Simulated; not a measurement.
Task: Coulomb parameter of the 6d shell of the bohrium ion Bh2+ in the model configuration [Rn] 5f14 6d3.5 7s1.5, as a second difference U = [E(n + 0.25) + E(n - 0.25) - 2 E(n)] / (0.25)^2 with all orbitals relaxed. "Bare": the charge of the atom changes with n. "Screened": the 7s shell takes up the change at fixed total charge, which measures U(6d,6d) + U(7s,7s) - 2 U(6d,7s). Method: scalar-relativistic Kohn-Sham, r2SCAN, spin-unpolarised, spherical densities, finite nucleus; meta-GGA in the generalised Kohn-Sham scheme; Fermi nuclear charge, rms radius 5.97 fm (estimated from 0.836 A^(1/3) + 0.57 fm); computed with a radial shooting solver on a logarithmic mesh with Libxc functionals. Estimate both.

Result: U(bare) = 10.284 eV, U(screened by 7s) = 0.202 eV, against the Slater integral F0(6d,6d) = 12.650 eV with frozen orbitals.

Timing: 5 timed runs behind this took 0.21 to 0.23 s of wall time each (median 0.22 s), on one thread (processor not recorded).
